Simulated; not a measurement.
At, configuration [Hg] 6p5. Calculated with a radial shooting solver on a logarithmic mesh with Libxc functionals: scalar-relativistic Kohn-Sham, exchange-only r2SCAN, spin-polarised, spherical densities, finite nucleus; open shells are filled with parallel spins first (spin-orbit coupling, left out, can overturn this in heavy ions); meta-GGA in the generalised Kohn-Sham scheme; Fermi nuclear charge, rms radius 5.5391 fm.

Normalised radial functions P(r) = r R(r), r in bohr:

| r | 6s up | 6s down | 6p up |
|---|---|---|---|
| 0.000689 | 0.0318 | 0.0322 | 0.0006 |
| 0.001087 | 0.0437 | 0.0442 | 0.0013 |
| 0.001729 | 0.0588 | 0.0595 | 0.0027 |
| 0.002728 | 0.0754 | 0.0764 | 0.0055 |
| 0.004304 | 0.0900 | 0.0911 | 0.0114 |
| 0.006791 | 0.0936 | 0.0948 | 0.0228 |
| 0.0108 | 0.0708 | 0.0717 | 0.0435 |
| 0.01704 | 0.0066 | 0.0066 | 0.0740 |
| 0.02688 | -0.0902 | -0.0913 | 0.1033 |
| 0.04242 | -0.1436 | -0.1453 | 0.0937 |
| 0.06692 | -0.0310 | -0.0314 | -0.0040 |
| 0.1064 | 0.1842 | 0.1865 | -0.1384 |
| 0.1679 | 0.0752 | 0.0761 | -0.0662 |
| 0.2649 | -0.2772 | -0.2806 | 0.1905 |
| 0.418 | 0.0252 | 0.0258 | 0.0576 |
| 0.6648 | 0.4285 | 0.4334 | -0.3241 |
| 1.049 | -0.2354 | -0.2400 | -0.0341 |
| 1.655 | -0.8256 | -0.8288 | 0.5750 |
| 2.611 | -0.5469 | -0.5416 | 0.6545 |
| 4.153 | -0.1321 | -0.1320 | 0.3104 |
| 6.552 | -0.0093 | -0.0097 | 0.0640 |

6s up: eigenvalue -19.446 eV, 5 radial nodes at r = 0.0176, 0.0714, 0.184, 0.411, 0.933 bohr, <r> = 1.99 bohr, 90 % of the charge inside 2.91 bohr. 6s down: eigenvalue -18.537 eV, 5 radial nodes at r = 0.0176, 0.0714, 0.184, 0.410, 0.933 bohr, <r> = 1.99 bohr, 90 % of the charge inside 2.90 bohr. 6p up: eigenvalue -6.563 eV, 4 radial nodes at r = 0.0661, 0.189, 0.445, 1.07 bohr, <r> = 2.63 bohr, 90 % of the charge inside 3.93 bohr.

Run time: the run behind this took 0.28 s (wall time) on one thread (processor not recorded).
